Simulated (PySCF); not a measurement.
Compounds:

A. SMILES FC(F)OCC([SiH3])[SiH3]
B. `C#Cc1ccccc1C=C`
C. `F[C@H]1C[C@@H](N[SiH3])C1`
D. `C=Cc1cccc(C(C)=O)c1`

Spectrum 1. $^{1}$H NMR (300 MHz, computed): δ 8.40 (s, 1H), 8.24 (d, 1H), 7.90 (d, 1H), 7.71 (m, 1H), 7.00 (m, 1H), 6.32 (m, 1H), 5.71 (m, 1H), 2.64 (s, 3H). $^{13}$C{$^{1}$H} NMR (computed): δ 200.2 (C), 144.6 (CH), 142.2 (C), 140.5 (C), 137.4 (CH), 134.0 (CH), 133.4 (CH), 132.5 (CH), 119.7 (CH2), 28.8 (CH3).

Spectrum 2. $^{1}$H NMR (300 MHz, computed): δ 6.25 (m, 1H), 4.16 (d, 2H), 3.97 (d, 6H), 0.93 (m, 1H). $^{13}$C{$^{1}$H} NMR (computed): δ 128.3 (CH), 75.1 (CH2), 9.1 (CH).

Spectrum 3. $^{1}$H NMR (300 MHz, computed): δ 8.01 (d, 1H), 7.92 (d, 1H), 7.79 (m, 1H), 7.60 (m, 1H), 7.48 (m, 1H), 6.22 (m, 1H), 5.73 (m, 1H), 3.10 (s, 1H). $^{13}$C{$^{1}$H} NMR (computed): δ 145.1 (C), 143.1 (CH), 141.2 (CH), 134.3 (CH), 133.1 (CH), 128.4 (CH), 125.7 (C), 120.9 (CH2), 93.0 (CH), 87.2 (C).

Spectrum 4. $^{1}$H NMR (300 MHz, computed): δ 4.84 (m, 1H), 4.74 (s, 3H), 3.24 (m, 1H), 2.72 (m, 2H), 2.45 (m, 2H), 0.47 (br s, 1H). $^{13}$C{$^{1}$H} NMR (computed): δ 83.0 (CH), 41.6 (CH), 40.9 (CH2).

PySCF 2.14.0 with density-fitted response routines calculation with structure optimised with GFN2-xTB and PBE0/pcSseg-1 with gauge-including orbitals; non-relativistic Hamiltonian, no solvent model, one computed conformer, rapidly exchanging positions averaged.

δ = σ(ref) − σ, references computed at the same level: $^{1}$H (σref 31.72) and $^{13}$C (σref 186.93) vs TMS. Splittings of carbon signals by F and P are missing where no couplings were computed. Where no couplings were computed, multiplicities follow the n + 1 count of equivalent neighbours, and m marks all less simple cases (inequivalent or close neighbours, rings, F or P nearby). Shifts are as computed. Against solution values, carbons near 30 ppm lie about +3 ppm off and those near 130 ppm about +5 ppm. Of 1211 compounds with measured shifts, 218 miss one by over three times the rms of a fit or turn the order of signals round; such compounds aren't used in these exercises. OH and NH positions are gas-phase values without hydrogen bonding to other molecules.

Question: Which spectrum belongs to which compound?

Answer: 1–D, 2–A, 3–B, 4–C.

- Spectrum 1 (D): 10 $^{13}$C signals; δC 200.2 is a ketone carbonyl carbon; δC 144.6 is an alkene CH.
- Spectrum 2 (A): 3 $^{13}$C signals; δC 128.3 is an sp3 CH bonded to 2 F and O; δC 75.1 is an sp3 CH2 bonded to O.
- Spectrum 3 (B): 10 $^{13}$C signals; δC 143.1 is an alkene CH; δC 134.3 is an aromatic CH.
- Spectrum 4 (C): 3 $^{13}$C signals; δC 83.0 is an sp3 CH bonded to F; δC 41.6 is an sp3 CH bonded to N.

Run times: 4 timed runs behind this (PBE0/pcSseg-1 NMR shielding; inputs of 17 to 21 atoms) needed 28 to 62 s of wall time each, on one thread of various AMD EPYC and Arm Neoverse processors (where recorded). Some hosts were shared with other jobs, which can slow a run.
